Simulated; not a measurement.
The numbers below are computed, except where a source is named.
Task: Code: a radial shooting solver on a logarithmic mesh with Libxc functionals. Model: scalar-relativistic Kohn-Sham, LDA (Slater exchange, Perdew-Wang correlation), spin-unpolarised, spherical densities, finite nucleus; Fermi nuclear charge, rms radius of each element as measured or else 0.836 A^(1/3) + 0.57 fm. Response by self-consistent Sternheimer equations with the Hartree and adiabatic LDA kernel, the relativistic mass of each level held fixed and spin-orbit coupling left out. For heavy and open-shell atoms this level of theory can miss by tens of per cent. Rank Lu+, Fr, Ir+, Hg, Ru+, Mn2+, Cs2+, Fm3+ (NIST ground configurations) by static dipole polarisability, largest first.

Result: Fr 288.6, Lu+ 55.40, Hg 33.77, Ir+ 24.19, Ru+ 16.79, Cs2+ 11.71, Fm3+ 6.902, Mn2+ 4.569 bohr^3.

Timing: 8 timed runs behind this took 0.6 to 1.9 s of wall time each (median 1.6 s), on one thread (processor not recorded).
